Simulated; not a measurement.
Charge is removed step by step from the 7s1/2 level of Mc, starting from [Rn] 5f14 6d10 7s2 7p3. Method: Dirac Kohn-Sham, PBEsol, spin-unpolarised, spherical densities, finite nucleus; open shells fill j = l - 1/2 first; Fermi nuclear charge, rms radius 6.1 fm (estimated from 0.836 A^(1/3) + 0.57 fm); computed with a radial shooting solver on a logarithmic mesh with Libxc functionals.

removed (e),E - E(0) (eV),eigenvalue (eV),E minus straight line (eV)
0,0.000,-16.724,0.000
0.25,4.445,-18.852,-0.836
0.5,9.434,-21.075,-1.128
0.75,14.988,-23.371,-0.855
1,21.124,-25.728,0.000

Removing the whole electron costs 21.124 eV by Delta-SCF, against 16.724 eV from minus the eigenvalue at the starting occupation. Slater's transition state (half an electron removed) gives 21.075 eV. Integrating minus the eigenvalue over the occupation (Janak's theorem) gives 21.124 eV. The mean slope of the eigenvalue, de/dn, is 9.00 eV per electron.

Cost: 5 timed runs behind this took 0.22 to 0.23 s of wall time each (median 0.23 s), on one thread (processor not recorded).
